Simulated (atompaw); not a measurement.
How hard is this samarium (Sm) PAW (atompaw) potential?

atompaw 4.2.0.5 input, output lines left out:

```
Sm 62
GGA-PBE scalarrelativistic loggrid 2001 logderivrange -2 5 176
6 6 5 4 0 0
6 0 1
6 1 1
5 2 0
4 3 6
0 0 0
c
c
c
c
c
v
c
c
c
c
v
c
c
v
v
3
3.00 2.75 2.95 1.85
y
0.05
n
y
2.8
n
y
0.2
n
y
0.5
n
custom polynom gramschmidtortho besselshape
bessel
3.00
3.00
3.00
3.00
3.00
2.25
1.05
1.05
```

The pseudo-atom Hamiltonian at the reference potential is diagonalised in spherical Bessel functions j_l(qr) that vanish at 20 bohr, with q² up to the cutoff. All-electron valence levels (Ry): 6s -0.3155, 6p -0.1312, 5d -0.1944, 4f -0.2750.

How do the lowest levels (Ry) of each channel move with the cutoff, and are there ghosts?

```
cutoff (Ry)     s #1     s #2     s #3     p #1     p #2    p #3     d #1     f #1  Σ f·Δε (mRy)
          8  -3.2883  -0.3153  -0.0244  -1.3369  -0.1310  0.0228  -0.1926   0.0696        2068.3
         18  -3.2911  -0.3155  -0.0244  -1.4916  -0.1311  0.0227  -0.1944   0.0696        2067.7
         35  -3.2912  -0.3155  -0.0244  -1.4933  -0.1311  0.0227  -0.1944   0.0696        2067.5
         55  -3.2912  -0.3155  -0.0244  -1.4934  -0.1311  0.0227  -0.1944   0.0694        2066.3
         90  -3.2912  -0.3155  -0.0244  -1.4934  -0.1311  0.0227  -0.1944  -0.2387         217.6
        140  -3.2912  -0.3155  -0.0244  -1.4934  -0.1311  0.0227  -0.1944  -0.2685          38.9
        230  -3.2912  -0.3155  -0.0244  -1.4934  -0.1311  0.0227  -0.1944  -0.2745           2.9
        400  -3.2912  -0.3155  -0.0244  -1.4934  -0.1311  0.0227  -0.1944  -0.2750           0.0
```

Result: ghost states, extra bound levels that the all-electron valence spectrum of the same l lacks: s at -44.8 eV, p at -20.3 eV (a true bound ghost makes a file unfit for plane-wave use); 10 mRy is reached at 180 Ry and 1 mRy at 300 Ry.

The atompaw run behind this took 15 s of wall time on one thread (processor not recorded).
